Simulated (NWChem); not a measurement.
|  | SMILES | formula | geometry optimised at |
|---|---|---|---|
| A | C[SiH2]C=O | C2H6OSi | PBE0/def2-SVP |
| B | O=C1COC=N1 | C3H3NO2 | B3LYP/6-31G* (spherical d) |
| C | O1C[SiH2]C1 | C2H6OSi | PBE0/def2-SVP |
| D | C=CO[SiH3] | C2H6OSi | PBE0/def2-SVP |

### Question
Rank by dipole moment, lowest first, as NWChem gives it at r2SCAN/def2-TZVP. Flexible species stand in one conformer each, which need not be the lowest.

### Answer
D (1.01 D), C (1.35 D), A (1.78 D), B (3.96 D)
